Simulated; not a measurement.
Reaction (formal exchange of groups at a B–F bond): `CB(F)O[SiH3]` + `Clc1ccsc1` → `CB(Cl)O[SiH3]` + `Fc1ccsc1`

Gas-phase electronic energies from the program, PBE0-D4/def2-TZVP geometries. CCSD(T)/CBS is the MP2 limit (def2-TZVPP, def2-QZVPP) plus CCSD(T) − MP2 in def2-TZVPP, frozen cores. This one scheme is used for every species. One conformer a species, not always the lowest.

```tsv
species	MP2/CBS(def2) energy (Eh)
`CB(F)O[SiH3]`	-530.59648
`Clc1ccsc1`	-1011.46562
`CB(Cl)O[SiH3]`	-890.54588
`Fc1ccsc1`	-651.48280
```

Q: Work out ΔE.

A: ΔE = (-890.54588) + (-651.48280) − (-530.59648) − (-1011.46562) = 0.03342 Eh = +87.7 kJ/mol. CCSD(T)/CBS gives +80.4 kJ/mol.

Largest T1 diagnostic among the species: 0.013.

At CCSD(T), def2-SVP lies −8.8 kJ/mol from the extrapolated value and def2-TZVPP −1.0 kJ/mol. Leaving LDA and LC-ωPBE aside and taking each functional with its dispersion term where it has one, the values, not all of them listed here, spread over 10.9 kJ/mol, from PBE-D4 to B2PLYP.

Wall times of runs on species here: CCSD(T)/def2-TZVPP single point (4 runs), 4.8 s to 2.9 min each. They ran on 2 to 4 threads of various AMD EPYC, Arm Neoverse and Intel Xeon processors (where recorded), plus one NVIDIA H100 GPU for one of the runs. Some shared hosts and GPUs; development build.
